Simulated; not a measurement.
Two structures of CH₆O₂Si, singlet, reached by relaxing down either side of one saddle point (PBE0-D4/def2-TZVP). Energies are electronic, without zero-point energy. Program: an electronic-structure code. Basis: def2-TZVPP and def2-QZVPP. Cores are frozen in the correlated methods. Extrapolation: Hartree–Fock as exp(−7.88 √X), correlation as X^−2.97. First:

```
10
angstrom
H 0.9066 1.0157 1.3438
Si 1.1071 0.3546 0.0369
C 0.2077 -1.3690 -0.0331
H 0.8756 -2.2611 -0.0472
O -0.9857 -1.5603 -0.0664
H -1.7666 0.1055 0.1438
O -1.6246 1.0555 0.2931
H 2.5426 -0.0352 -0.0817
H 0.7633 1.1932 -1.1334
H -2.0259 1.5012 -0.4558
```

Second:

H1  (-1.820, 1.606, 1.015)
Si2  (1.584, 0.008, 0.017)
C3  (0.418, -1.317, -0.065)
H4  (0.855, -2.317, -0.100)
O5  (-0.887, -1.386, 0.154)
H6  (-1.278, -0.485, 0.158)
O7  (-1.740, 1.194, 0.150)
H8  (2.823, -0.343, -0.716)
H9  (1.075, 1.371, -0.314)
H10  (-1.031, 1.667, -0.299)
(Å)

(1) Which bonds change from the first to the second?

(2) Give the saddle point's structure and its height above each. (An estimate is asked for; the value comes from the calculation.)

No T1 diagnostic of these runs exceeds 0.018. The restricted Hartree–Fock reference is unstable towards an unrestricted one at one or more of these structures. A large double-excitation amplitude points to some diradical character; no triplet was computed.

Results:

(1) CH₄OSi ([O][CH][SiH3]) + H₂O → CH₄OSi ([OH][CH][SiH2]) + H₂O; bonds formed: H1–O7, O5–H6; bonds broken: H1–Si2, H6–O7.

(2) The calculation gives: 1.964 eV above the first and 1.038 eV above the second (CCSD(T) at an estimated basis limit (MP2 extrapolated from triple and quadruple zeta, plus CCSD(T) − MP2 in triple zeta)).
H1  (-0.425, 1.119, 0.739)
Si2  (1.247, 0.423, 0.110)
C3  (0.278, -1.221, -0.154)
H4  (0.754, -2.216, -0.227)
O5  (-0.966, -1.252, -0.202)
H6  (-1.426, -0.087, 0.145)
O7  (-1.544, 0.946, 0.607)
H8  (2.635, -0.062, 0.396)
H9  (1.291, 0.770, -1.357)
H10  (-1.843, 1.580, -0.057)
(Å)

Labels in which every atom is bracketed show which atoms are joined, not bond orders.

For scale, one of the runs: CCSD(T)/def2-TZVPP, 219 basis functions, launched by `dft run in.yaml --threads 4 --pin off --events-out ev --progress --plain --max-ram 9574MiB`. The run took 62 s on 4 CPU threads of an Arm Neoverse V2 (shared host), with 3.4 GiB of host memory at its peak.
